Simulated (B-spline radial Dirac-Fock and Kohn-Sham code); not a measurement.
# X-ray scattering factor of Hf

System: the Hf atom, configuration [Xe] 4f14 5d2 6s1 6p1 (an excited configuration).

Model: Dirac-Fock orbitals of the configuration average with a finite nucleus. Program: a radial atomic solver. f₀ is the Fourier transform of the spherical electron density, S the Waller-Hartree incoherent function, and s = sin θ/λ. The electron scattering factor follows from the Mott-Bethe formula f_e = 0.023934 Å⁻¹·(Z − f₀)/s².

```
s (Å⁻¹)      f₀       S  f_e (Å)
      0  72.000   0.000        –
   0.05  70.563   1.848   13.753
   0.06  70.027   2.427   13.115
   0.08  68.843   3.578   11.807
    0.1  67.578   4.690   10.583
   0.12  66.278   5.766    9.511
   0.16  63.620   7.855    7.834
    0.2  60.906   9.897    6.638
   0.25  57.470  12.362    5.564
   0.32  52.741  15.593    4.501
   0.41  47.116  19.398    3.543
   0.52  41.189  23.479    2.727
   0.67  34.612  28.089    1.993
   0.85  28.444  32.739    1.443
   1.08  22.744  37.825    1.011
   1.38  18.193  43.447    0.676
   1.76  14.991  49.134    0.440
   2.24  12.068  54.076    0.286
   2.85   8.871  58.114    0.186
   3.62   6.289  61.529    0.120
   4.62   4.832  64.506    0.075
   5.88   3.829  66.918    0.047
   7.48   2.730  68.730    0.030
```

f₀ starts at the number of electrons, 72, and has fallen to half at s ≈ 0.64 Å⁻¹. The sum of ⟨r²⟩ over the electrons is 88.36 bohr². It fixes the forward electron scattering factor, f_e(0) = (a₀/3)Σ⟨r²⟩ = 15.585 Å.

Values without a named source are computed, but for edge energies of neutral atoms, which are taken from tables.
